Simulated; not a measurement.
The gradient vanishes at this geometry of C2H7FSi2.

```xyz
12

C     -2.1940     0.1306    -0.3744
C      2.8594     0.0876     0.1602
F      0.9308     1.3049    -1.5696
Si     1.2588     0.3497    -0.3248
Si    -0.7185    -0.5109     0.5810
H     -2.2409     1.2204    -0.3324
H     -3.1187    -0.2700     0.0469
H     -2.1372    -0.1660    -1.4234
H      3.0466    -0.5648     1.0069
H      3.7330     0.5228    -0.3099
H     -0.6393    -1.9954     0.5275
H     -0.7803    -0.1091     2.0120
```
Charge 0, spin multiplicity 1.

Task: Minimum or saddle, according to PBE0/def2-TZVP, restricted as run?

Result: First-order saddle, 46i cm⁻¹. Harmonic wavenumbers (cm⁻¹): 46i, 94, 140, 183, 194, 256 (the lowest ones). The lowest imaginary mode moves mainly H6, H8, H11, H12, H9. Stepping along it and relaxing lowers the energy by 3.75 kJ/mol: the bonds are kept (that point against this one: another conformation, C–Si–Si–C torsions 121° against 180°), and the point group is then C1 (minimum). Another start of this set ends 153.9 kJ/mol lower than the final point (the ring isomer 1-fluoro-1,3-disilacyclobutane: bonds 4 C–H, 4 C–Si, 1 F–Si, 3 H–Si; Cs).
